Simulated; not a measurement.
# BCl2H3OSi: structure from calculated spectroscopic constants

These gas-phase data were calculated for one isomer of BCl2H3OSi at PBE0-D4/def2-SVP (harmonic, unscaled wavenumbers; equilibrium rotational constants with average atomic masses):

| Property | Result |
| --- | --- |
| rotational constants | 2.598, 2.142, 1.326 GHz |
| all wavenumbers above 1500 cm⁻¹ | 2675, 2567, 2333 |

Candidates:

(1) `BO[SiH](Cl)Cl`, a singlet
(2) `ClBO[SiH2]Cl`, a singlet
(3) `[SiH3]OB(Cl)Cl`, a singlet

Which candidate do the data belong to?

Candidate (1). The band at 2675 cm⁻¹ lies where the B–H stretch is expected; (3) has no mode between 2350 and 2900 cm⁻¹. 2 modes lie between 2350 and 2900 cm⁻¹, one for each B–H bond, while (2) has 1.

The same quantities for all candidates:

```
     rotational constants (GHz)  wavenumbers above 1500 cm⁻¹  E above the lowest, PBE0-D4/def2-SVP (kcal/mol)
(1)         2.598, 2.142, 1.326             2675, 2567, 2333                                              3.2
(2)         3.981, 1.417, 1.161             2680, 2308, 2287                                              0.0
(3)         3.415, 1.516, 1.063             2287, 2272, 2263                                              1.6
```

Each candidate is one conformer. Programs: an electronic-structure code.

Timing: 6 timed runs behind this (inputs of 8 atoms) took 69 s to 1.9 min of wall time each (median 97 s), on 2 threads of Intel Xeon Platinum 8259CL (Skylake/Cascade Lake). Launch command: `dft run input.yaml --threads 2 --pin off --max-ram 5220MiB --events-out events.jsonl --progress --plain --runs-dir runs`. The hosts were shared with other jobs. The program was a development build.
